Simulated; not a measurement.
All-electron atom: Br II in [Ar] 3d10 4s1.5 4p4 5s0.5 (fractional occupations, a model configuration).

All-electron calculation, Dirac Kohn-Sham, LDA (Slater exchange, VWN5 correlation), spin-unpolarised, spherical densities, finite nucleus; open shells fill j = l - 1/2 first; Fermi nuclear charge, rms radius 4.1629 fm. Program: a radial shooting solver on a logarithmic mesh with Libxc functionals.

Energy parts (eV):
total: -70813.903
kinetic: 72589.339
electron-nucleus: -170651.476
Hartree: 29653.001
exchange-correlation: -2404.768

Orbitals (lengths in bohr, moments of r in powers of bohr; <r^-3> diverges for s and p1/2; r(max) is where P^2 peaks):
| orbital | occ. | eigenvalue (eV) | r(max) | <r^-3> | small-component weight |
|---|---|---|---|---|---|
| 1s1/2 | 2 | -13306.22 | 0.02795 | - | 1.61e-02 |
| 2s1/2 | 2 | -1744.706 | 0.1595 | - | 3.17e-03 |
| 2p1/2 | 2 | -1574.148 | 0.1252 | - | 3.17e-03 |
| 2p3/2 | 4 | -1526.736 | 0.1285 | 1297 | 3.10e-03 |
| 3s1/2 | 2 | -252.0115 | 0.4847 | - | 7.65e-04 |
| 3p1/2 | 2 | -192.6830 | 0.4754 | - | 7.15e-04 |
| 3p3/2 | 4 | -185.8342 | 0.4842 | 189.0 | 6.95e-04 |
| 3d3/2 | 4 | -82.4868 | 0.4279 | 23.92 | 5.75e-04 |
| 3d5/2 | 6 | -81.3972 | 0.4306 | 23.13 | 5.69e-04 |
| 4s1/2 | 1.5 | -33.3590 | 1.390 | - | 1.25e-04 |
| 4p1/2 | 2 | -20.4842 | 1.574 | - | 9.22e-05 |
| 4p3/2 | 2 | -19.8601 | 1.604 | 17.29 | 8.92e-05 |
| 4d3/2 | 0 | -5.1036 | 2.774 | 0.6096 | 2.60e-05 |
| 4d5/2 | 0 | -5.0771 | 2.792 | 0.5903 | 2.58e-05 |
| 4f5/2 | 0 | -1.1857 | 9.034 | 0.002206 | 2.46e-06 |
| 4f7/2 | 0 | -1.1857 | 9.034 | 0.002206 | 2.46e-06 |
| 5s1/2 | 0.5 | -6.8533 | 3.982 | - | 2.03e-05 |
| 5p1/2 | 0 | -4.5510 | 4.984 | - | 1.40e-05 |
| 5p3/2 | 0 | -4.4763 | 5.057 | 2.086 | 1.38e-05 |
| 6s1/2 | 0 | -2.3693 | 9.131 | - | 6.84e-06 |

The highest occupied level is 5s1/2 at -6.853 eV. The electron density at the nucleus is 4.414e+04 e/bohr^3. The density falls to 0.001 e/bohr^3 at r = 4.18 bohr. Summed over all electrons, <r^2> = 40.00 bohr^2, which gives a Langevin (diamagnetic) susceptibility term of -31.7 x 10^-6 cm^3/mol.

Timing: the calculation behind this took 0.13 s of wall time on one thread (processor not recorded).
